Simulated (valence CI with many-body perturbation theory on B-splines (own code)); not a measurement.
# Bh²⁺: electric-dipole lines

Calculated by relativistic CI+MBPT: five valence electrons over a frozen Dirac-Fock core [Rn] 5f14, a basis of 7 s, 7 p, 8 d, 6 f, 4 g, 1 h functions for each j, with the one-electron correlation potential Σ1, the two-electron term Σ2, the three-electron term Σ3, Breit, model QED; selected CI, second order for the rest, scaled by the run's own slope (own B-spline code, finite nucleus).

No measured levels were compared; by estimate terms of the open shell hold to 2 to 4 % of their energy, and close levels can change places; different configurations can be misplaced against each other by 1,000 to 8,000 cm⁻¹. Among the levels kept, up to 2400 cm⁻¹ of a level comes from second order outside the variational space, and about a tenth of that is noise between levels of different J, which matters for small intervals.

Lines 301 to 350 of 589 in falling wavelength, among levels below 11.649 eV, chosen from the strongest by gf and those to the six lowest levels. Wavelengths and rates use the calculated energies, so an error of 2000 cm⁻¹ moves a line at 1612 Å by 3.2 % and its rate by three times that or more. Electric multipoles are in the length gauge, E1 and E2 with the static RPA response of the core. Weak lines are less certain than strong ones. Lines between different terms over intervals too small for the method are left out, as are lines whose strength nearly cancels. Where a level lies close to another of its J and parity, the split of strength between their lines is uncertain. The highest levels of a list are the least certain.

Levels are named by their leading jj configuration (3d3/2^4 stands for four electrons in 3d with j = 3/2), which in mixed levels can hold well under half, so a name can repeat and another be missing. Letters in brackets count levels of one name in rising energy.

```
λ vac (Å)                               Upper                           Lower   A (s⁻¹)  S (a.u.) with core polarisation  S without
     1612          (6d3/2^2 7s^2 7p3/2) J=5/2  (6d3/2^2 6d5/2^2 7s) J=5/2 [a]  8.10e+07                         1.00e+00   1.23e+00
     1612        (6d3/2^3 7s 7p3/2) J=5/2 [b]     (6d3/2^2 6d5/2^3) J=5/2 [a]  3.63e+07                         4.51e-01   5.66e-01
     1610  (6d3/2^2 6d5/2 7s 7p1/2) J=3/2 [e]      (6d3/2^2 6d5/2 7s^2) J=3/2  3.24e+07                         2.67e-01   3.60e-01
     1609   (6d3/2^2 6d5/2^2 7p1/2) J=5/2 [c]    (6d3/2^3 6d5/2 7s) J=5/2 [b]  5.00e+07                         6.17e-01   8.06e-01
     1608  (6d3/2 6d5/2^2 7s 7p1/2) J=7/2 [d]     (6d3/2^2 6d5/2^3) J=5/2 [a]  3.07e+07                         5.05e-01   6.47e-01
     1607  (6d3/2^2 6d5/2 7s 7p1/2) J=7/2 [e]    (6d3/2^3 6d5/2 7s) J=7/2 [b]  3.83e+07                         6.27e-01   7.64e-01
     1606      (6d3/2 6d5/2 7s^2 7p1/2) J=5/2  (6d3/2^2 6d5/2 7s^2) J=5/2 [a]  8.45e+07                         1.04e+00   1.37e+00
     1606  (6d3/2^2 6d5/2 7s 7p1/2) J=9/2 [d]    (6d3/2^3 6d5/2 7s) J=7/2 [a]  9.83e+06                         2.01e-01   2.69e-01
     1606   (6d3/2^2 6d5/2^2 7p1/2) J=9/2 [a]        (6d3/2^3 6d5/2 7s) J=9/2  2.30e+07                         4.69e-01   5.96e-01
     1605        (6d3/2^3 7s 7p3/2) J=1/2 [b]        (6d3/2^3 6d5/2 7s) J=1/2  8.07e+07                         3.29e-01   4.14e-01
     1604         (6d3/2^3 6d5/2 7p1/2) J=5/2    (6d3/2^3 6d5/2 7s) J=5/2 [a]  1.54e+07                         1.89e-01   2.66e-01
     1602  (6d3/2 6d5/2^2 7s 7p1/2) J=7/2 [c]  (6d3/2^2 6d5/2^2 7s) J=9/2 [a]  1.93e+07                         3.14e-01   4.34e-01
     1602      (6d3/2 6d5/2 7s^2 7p1/2) J=5/2      (6d3/2^2 6d5/2 7s^2) J=3/2  3.67e+07                         4.47e-01   5.97e-01
     1600         (6d3/2^3 6d5/2 7p3/2) J=5/2     (6d3/2^3 6d5/2^2) J=5/2 [a]  2.41e+07                         2.92e-01   3.58e-01
     1600   (6d3/2^2 6d5/2^2 7p1/2) J=3/2 [a]            (6d3/2^3 7s^2) J=3/2  1.47e+08                         1.19e+00   1.54e+00
     1599   (6d3/2^2 6d5/2^2 7p1/2) J=7/2 [c]  (6d3/2^2 6d5/2 7s^2) J=5/2 [a]  1.49e+07                         2.41e-01   3.02e-01
     1598  (6d3/2^2 6d5/2 7s 7p1/2) J=5/2 [d]           (6d3/2^4 6d5/2) J=5/2  5.70e+07                         6.88e-01   8.67e-01
     1598   (6d3/2^2 6d5/2^2 7p1/2) J=1/2 [a]            (6d3/2^3 7s^2) J=3/2  1.86e+07                         7.51e-02   1.09e-01
     1596          (6d3/2^2 7s^2 7p3/2) J=5/2      (6d3/2 6d5/2^2 7s^2) J=3/2  1.94e+07                         2.33e-01   2.94e-01
     1595      (6d3/2 6d5/2 7s^2 7p1/2) J=9/2      (6d3/2^2 6d5/2 7s^2) J=9/2  3.74e+07                         7.48e-01   1.01e+00
     1594   (6d3/2^2 6d5/2^2 7p1/2) J=5/2 [b]    (6d3/2^3 6d5/2 7s) J=7/2 [a]  9.69e+07                         1.16e+00   1.52e+00
     1594  (6d3/2 6d5/2^2 7s 7p1/2) J=7/2 [b]    (6d3/2^3 6d5/2 7s) J=7/2 [b]  3.41e+07                         5.45e-01   7.05e-01
     1593        (6d3/2^3 7s 7p3/2) J=5/2 [b]  (6d3/2^2 6d5/2^2 7s) J=7/2 [a]  2.06e+07                         2.47e-01   3.23e-01
     1592   (6d3/2^2 6d5/2^2 7p1/2) J=1/2 [b]      (6d3/2^2 6d5/2 7s^2) J=3/2  1.01e+08                         4.01e-01   5.23e-01
     1589  (6d3/2 6d5/2^2 7s 7p1/2) J=5/2 [d]     (6d3/2^2 6d5/2^3) J=5/2 [a]  7.05e+07                         8.38e-01   1.07e+00
     1588   (6d3/2^2 6d5/2^2 7p1/2) J=7/2 [a]    (6d3/2^3 6d5/2 7s) J=5/2 [a]  1.20e+07                         1.90e-01   2.34e-01
     1584  (6d3/2^2 6d5/2 7s 7p1/2) J=7/2 [d]           (6d3/2^4 6d5/2) J=5/2  3.21e+07                         5.03e-01   6.27e-01
     1583  (6d3/2 6d5/2^2 7s 7p1/2) J=5/2 [c]  (6d3/2^2 6d5/2^2 7s) J=7/2 [a]  1.42e+08                         1.67e+00   2.08e+00
     1583  (6d3/2 6d5/2^2 7s 7p1/2) J=7/2 [e]     (6d3/2^2 6d5/2^3) J=5/2 [a]  2.90e+07                         4.54e-01   5.82e-01
     1581  (6d3/2 6d5/2^2 7s 7p1/2) J=3/2 [a]  (6d3/2^2 6d5/2^2 7s) J=1/2 [a]  7.62e+07                         5.95e-01   7.69e-01
     1581        (6d3/2^3 7s 7p3/2) J=1/2 [a]  (6d3/2^2 6d5/2^2 7s) J=1/2 [a]  6.32e+07                         2.46e-01   3.16e-01
     1579  (6d3/2^2 6d5/2 7s 7p1/2) J=5/2 [d]    (6d3/2^3 6d5/2 7s) J=7/2 [a]  6.68e+07                         7.79e-01   1.01e+00
     1577            (6d3/2^3 7s 7p3/2) J=3/2  (6d3/2^2 6d5/2 7s^2) J=5/2 [a]  3.93e+07                         3.05e-01   3.42e-01
     1577   (6d3/2^2 6d5/2^2 7p1/2) J=9/2 [c]    (6d3/2^3 6d5/2 7s) J=7/2 [c]  5.18e+07                         1.00e+00   1.28e+00
     1576  (6d3/2 6d5/2^2 7s 7p1/2) J=7/2 [d]  (6d3/2^2 6d5/2^2 7s) J=9/2 [a]  6.86e+07                         1.06e+00   1.36e+00
     1570  (6d3/2 6d5/2^2 7s 7p1/2) J=3/2 [a]           (6d3/2^4 6d5/2) J=5/2  2.50e+07                         1.91e-01   2.40e-01
     1568  (6d3/2 6d5/2^2 7s 7p1/2) J=7/2 [c]      (6d3/2^2 6d5/2 7s^2) J=9/2  7.64e+07                         1.16e+00   1.58e+00
     1567   (6d3/2^2 6d5/2^2 7p1/2) J=9/2 [a]    (6d3/2^3 6d5/2 7s) J=7/2 [a]  8.30e+06                         1.58e-01   2.05e-01
     1567   (6d3/2^2 6d5/2^2 7p1/2) J=3/2 [a]    (6d3/2^3 6d5/2 7s) J=3/2 [a]  4.97e+07                         3.77e-01   4.66e-01
     1566  (6d3/2^2 6d5/2 7s 7p1/2) J=7/2 [d]    (6d3/2^3 6d5/2 7s) J=7/2 [a]  2.42e+07                         3.67e-01   4.78e-01
     1566  (6d3/2 6d5/2^2 7s 7p1/2) J=7/2 [a]        (6d3/2^3 6d5/2 7s) J=9/2  3.80e+07                         5.76e-01   7.48e-01
     1565   (6d3/2^2 6d5/2^2 7p1/2) J=1/2 [a]    (6d3/2^3 6d5/2 7s) J=3/2 [a]  8.41e+07                         3.18e-01   4.15e-01
     1565   (6d3/2^2 6d5/2^2 7p1/2) J=3/2 [c]        (6d3/2^3 6d5/2 7s) J=1/2  8.78e+07                         6.64e-01   8.41e-01
     1565  (6d3/2 6d5/2^2 7s 7p1/2) J=7/2 [e]  (6d3/2^2 6d5/2^2 7s) J=7/2 [a]  1.90e+07                         2.88e-01   4.23e-01
     1562            (6d3/2^3 7s 7p3/2) J=7/2    (6d3/2^3 6d5/2 7s) J=7/2 [b]  1.79e+07                         2.69e-01   3.51e-01
     1559     (6d3/2^3 6d5/2 7p3/2) J=3/2 [a]     (6d3/2^3 6d5/2^2) J=5/2 [a]  1.63e+08                         1.22e+00   1.46e+00
     1558      (6d3/2 6d5/2 7s^2 7p1/2) J=3/2     (6d3/2^2 6d5/2^3) J=5/2 [a]  3.96e+07                         2.96e-01   3.76e-01
     1556  (6d3/2^2 6d5/2 7s 7p1/2) J=3/2 [e]  (6d3/2^2 6d5/2^2 7s) J=1/2 [a]  3.90e+07                         2.90e-01   3.71e-01
     1553   (6d3/2^2 6d5/2^2 7p1/2) J=5/2 [a]    (6d3/2^3 6d5/2 7s) J=3/2 [a]  7.33e+07                         8.13e-01   1.04e+00
     1551   (6d3/2^2 6d5/2^2 7p1/2) J=3/2 [b]    (6d3/2^3 6d5/2 7s) J=5/2 [a]  2.59e+07                         1.91e-01   2.32e-01
```

The calculation behind this took 13 min of wall time on one thread of Intel Xeon at 2.3 GHz. The host was shared with other jobs, which can slow a run.
